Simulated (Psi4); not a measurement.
H$_{4}$AlClSi (SMILES [SiH3][AlH][Cl]), singlet, geometry from GFN2-xTB (such geometries of metal compounds can be far from the true shape).

The Psi4 input:
```
memory 2 GB

molecule {
0 1
  Al   -0.47615046   -0.51840736    0.07675806
  Cl    1.17009849   -1.21697860    1.03021898
  H    -1.64783597   -1.55140011    0.13725252
  Si   -0.70401589    1.61029714   -1.04796356
  H    -1.56219610    2.60295777   -0.36892005
  H    -1.24289085    1.54530159   -2.42101393
  H     0.60742708    2.28691287   -1.18740616
}

set basis pcseg-1

energy('cam-b3lyp')
print_variables()
```

### Question
Give the dipole moment at the level CAM-B3LYP/pcseg-1 run with Psi4 1.11.

### Answer
1.09 D

### Question
Predict the number of basis functions from CAM-B3LYP/pcseg-1.

### Answer
74

### Question
Give the nuclear repulsion energy at the level CAM-B3LYP/pcseg-1.

### Answer
166.8188 Eh

### Question
Estimate the total energy that CAM-B3LYP/pcseg-1 returns for this input.

### Answer
-994.5580 Eh
